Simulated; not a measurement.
All-electron atom: Ac+ in [Rn] 7s2. Calculated with a radial shooting solver on a logarithmic mesh with Libxc functionals: scalar-relativistic Kohn-Sham, r2SCAN, spin-polarised, spherical densities, finite nucleus; meta-GGA in the generalised Kohn-Sham scheme; Fermi nuclear charge, rms radius 5.6697 fm.

Normalised radial functions P(r) = r R(r), r in bohr:

r              6p       7s
0.003227   0.0116   0.0409
0.004444   0.0191   0.0447
0.00612    0.0308   0.0452
0.008427   0.0485   0.0400
0.01151    0.0728   0.0266
0.01586    0.1040   0.0026
0.02183    0.1356  -0.0294
0.02983    0.1518  -0.0588
0.04108    0.1278  -0.0677
0.05657    0.0387  -0.0342
0.0779    -0.1031   0.0384
0.1064    -0.2058   0.0948
0.1466    -0.1390   0.0575
0.2018     0.1168  -0.0721
0.2757     0.2972  -0.1331
0.3797     0.1035   0.0054
0.5229    -0.3247   0.1853
0.7202    -0.4103   0.1049
0.9839     0.0686  -0.1823
1.355      0.6735  -0.2967
1.866      0.8378  -0.0204
2.549      0.5664   0.3870
3.51       0.2254   0.5939
4.834      0.0535   0.4647
6.657      0.0063   0.1978
9.095      0.0003   0.0431
12.53      0.0000   0.0039

6p: eigenvalue -27.724 eV, 4 radial nodes at r = 0.0622, 0.177, 0.411, 0.951 bohr, <r> = 1.96 bohr, 90 % of the charge inside 2.82 bohr. 7s: eigenvalue -9.273 eV, 6 radial nodes at r = 0.0163, 0.0666, 0.171, 0.377, 0.813, 1.90 bohr, <r> = 3.98 bohr, 90 % of the charge inside 5.68 bohr.

Run time: the run behind this took 0.27 s on one thread (processor not recorded).
